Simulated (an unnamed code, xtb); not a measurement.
**Two structures of C3H10OSn**

Structure a: a singlet given by its coordinates. Structure b: a singlet given by its coordinates. Both are isolated molecules in the gas phase, relaxed with r2SCAN-D4/def2-SVP.

a (Å):

```yaml
atoms:
  - { symbol: C, position_ang: [0.1988, 2.0047, -0.6045] }
  - { symbol: C, position_ang: [1.3440, 1.4710, 0.2518] }
  - { symbol: C, position_ang: [1.7226, 0.0112, -0.0091] }
  - { symbol: O, position_ang: [-0.8902, -0.0993, 1.8541] }
  - { symbol: Sn, position_ang: [0.2436, -1.6536, 0.3708] }
  - { symbol: H, position_ang: [-0.7319, 1.4343, -0.4507] }
  - { symbol: H, position_ang: [-0.0039, 3.0682, -0.3993] }
  - { symbol: H, position_ang: [0.4416, 1.9091, -1.6752] }
  - { symbol: H, position_ang: [1.1179, 1.6289, 1.3314] }
  - { symbol: H, position_ang: [2.2273, 2.1204, 0.0934] }
  - { symbol: H, position_ang: [1.9917, -0.1097, -1.0768] }
  - { symbol: H, position_ang: [2.6315, -0.2433, 0.5632] }
  - { symbol: H, position_ang: [-0.9461, -0.9998, -0.8121] }
  - { symbol: H, position_ang: [-1.7372, 0.0897, 1.4229] }
  - { symbol: H, position_ang: [-0.3795, 0.7236, 1.7556] }
```

Close contacts (Å): C1–C2 1.53, C2–C3 1.53, C3–Sn5 2.26, O4–Sn5 2.43, C1–H6 1.10, C1–H7 1.10, C1–H8 1.10, C2–H9 1.11, C2–H10 1.11, C3–H11 1.11, C3–H12 1.10, O4–H14 0.97, O4–H15 0.97, Sn5–H13 1.80.

b (Å):

```yaml
atoms:
  - { symbol: C, position_ang: [0.7341, -0.2819, 0.3697] }
  - { symbol: C, position_ang: [0.3054, -1.5563, -0.3516] }
  - { symbol: C, position_ang: [-0.5166, -2.4629, 0.5612] }
  - { symbol: O, position_ang: [3.4780, -1.6078, 0.2193] }
  - { symbol: Sn, position_ang: [1.9922, -2.6728, -1.3726] }
  - { symbol: H, position_ang: [1.3094, -0.5073, 1.2910] }
  - { symbol: H, position_ang: [1.3322, 0.3900, -0.2718] }
  - { symbol: H, position_ang: [-0.1335, 0.3087, 0.7236] }
  - { symbol: H, position_ang: [-0.3145, -1.2610, -1.2215] }
  - { symbol: H, position_ang: [-1.3994, -1.9405, 0.9789] }
  - { symbol: H, position_ang: [0.0791, -2.8202, 1.4207] }
  - { symbol: H, position_ang: [-0.8859, -3.3579, 0.0344] }
  - { symbol: H, position_ang: [2.3924, -1.2048, -2.3403] }
  - { symbol: H, position_ang: [2.9591, -0.8253, 0.4777] }
  - { symbol: H, position_ang: [4.2196, -1.2530, -0.2933] }
```

Close contacts (Å): C1–C2 1.53, C2–C3 1.53, C2–Sn5 2.27, O4–Sn5 2.42, C1–H6 1.11, C1–H7 1.10, C1–H8 1.11, C2–H9 1.11, C3–H10 1.11, C3–H11 1.11, C3–H12 1.10, O4–H14 0.97, O4–H15 0.97, Sn5–H13 1.80.

Problem. Estimate E(b) − E(a) at the level CCSD(T)/def2-SVP + ΔMP2/def2-TZVPP.

Solution. Too close to call at this level: CCSD(T)/def2-SVP + ΔMP2/def2-TZVPP gives E(b) − E(a) = −0.002 eV.

Level by level:

```
                             level            geometry  E(b) − E(a) (eV)  departure from the last row (eV)  job, with rough time for the two
                r2SCAN-D4/def2-SVP  r2SCAN-D4/def2-SVP              +0.023                            +0.025                optimisation, 94 s
                       HF/def2-SVP  r2SCAN-D4/def2-SVP              +0.032                            +0.033           part of the CCSD(T) run
                      MP2/def2-SVP  r2SCAN-D4/def2-SVP              +0.001                            +0.003           part of the CCSD(T) run
                  CCSD(T)/def2-SVP  r2SCAN-D4/def2-SVP              +0.014                            +0.015                      single point
CCSD(T)/def2-SVP + ΔMP2/def2-TZVPP  r2SCAN-D4/def2-SVP              −0.002                                                  single point, 99 s
```

The largest departure from CCSD(T)/def2-SVP + ΔMP2/def2-TZVPP is that of HF/def2-SVP, 0.033 eV. Levels run at GFN2-xTB geometries aren't shown. The last row adds to CCSD(T) the change of the MP2 difference between the two basis sets, here −0.015 eV.

With harmonic frequencies from r2SCAN-D4/def2-SVP (ideal gas, rigid rotor, one conformer each, 298.15 K, 1 atm): on the last row, ΔE + ΔZPE = −0.014 eV. A mode under 50 cm⁻¹ makes harmonic enthalpies and free energies unreliable, so none is given.

The correlated steps freeze 8 core orbitals; the filled d shell of Sn is correlated, in a basis made for valence electrons. Atoms past krypton carry core potentials in the def2 sets and no spin–orbit term is included. Codes used: unnamed code; the last row on 2 threads of Intel(R) Xeon(R) Processor @ 2.70GHz on a shared host.
